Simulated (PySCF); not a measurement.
Work out the structure from these simulated measurements.

Formula: C3H7B.

| Quantity | Value |
| --- | --- |
| Triplet | lowest triplet excitation (Tamm–Dancoff): 5.20 eV [TDA CAM-B3LYP/def2-SVPD] |
| Dipole | 1.21 D [CAM-B3LYP/def2-SVPD] |
| Rotational structure | rotational constants A, B, C: 16.109, 6.582, 6.000 GHz [PBE0-D3(BJ)/def2-SVP] |
| Couplings | largest of the computed one-bond spin–spin couplings (means over like bonds): 13C–1H +174.0 (×2), 13C–1H +172.8 (×2), 13C–1H +161.6, 11B–1H +134.3 (×2), 13C–11B +68.2, 13C–13C +22.5, 13C–13C +6.6 (×2) Hz [B3LYP/pcJ-1, spin–dipole term left out for some pairs] |
| 13C NMR | chemical shifts (computed TMS as zero) by class: 17.1 (1 C), 13.4 (2 C) ppm [GIAO PBE0/pcSseg-1] |
| Polarisability | 50.0 au [CAM-B3LYP/def2-SVPD] |

Gas-phase values; electronic properties from PySCF, density fitting. Levels stand in brackets. Isolated species at its PBE0-D3(BJ)/def2-SVP geometry (one conformer only). NMR classes are plain means over equivalent atoms (diastereotopic ones count apart unless rotation or inversion swaps them), as if these changed places fast.

Question: What is the compound? Reason from the data.

Answer: Numbering: `[BH2:1][CH:2]1[CH2:3][CH2:4]1`. 3 carbons fall into 2 classes; from least to most shielded: ring sp3 carbon bound to boron [C2] (17.1 ppm), three-membered-ring carbon [C3/C4] (13.4 ppm, 2 C). The couplings run between: +174.0 Hz, three-membered-ring carbon [C3] and its hydrogen (with 1 like pair); +172.8 Hz, three-membered-ring carbon [C3] and its hydrogen (with 1 like pair); +161.6 Hz, sp3 carbon bound to boron [C2] and its hydrogen; +134.3 Hz, three-coordinate boron [B1] and its hydrogen (with 1 like pair); +68.2 Hz, sp3 carbon bound to boron [C2] and three-coordinate boron [B1]; +22.5 Hz, three-membered-ring carbon [C3] and three-membered-ring carbon [C4]; +6.6 Hz, sp3 carbon bound to boron [C2] and three-membered-ring carbon [C3] (with 1 like pair). By its constants the optimised geometry is an asymmetric top. Structure: `BC1CC1`. Computed isomers that give other values at the same levels: `BCC=C` (13C chemical shifts (computed TMS as zero) by class: 146.0 (1 C), 120.2 (1 C), 47.9 (1 C) ppm); `B/C=C\C` (smallest rotational constant: 4.207 GHz; this holds for the one conformer computed); `BC(=C)C` (rotational constant A: 9.908 GHz; this holds for the one conformer computed). The assignments are read from this structure; whether some other isomer fits the data as well wasn't checked.

Wall-clock times with 11 atoms in the input: PBE0/pcSseg-1 NMR shielding (2 runs), 5.3 to 9.9 s each; B3LYP/pcJ-1 indirect spin-spin coupling, 9.1 s; PBE0-D3(BJ)/def2-SVP geometry optimisation (3 runs), 8.1 to 22 s each; TDDFT CAM-B3LYP/def2-SVPD, 59 s. They ran on one thread of AMD EPYC 7R43 or Intel Xeon 6975P-C (where recorded). Each time covers all that its run computed. Some hosts were shared with other jobs, which can slow a run.
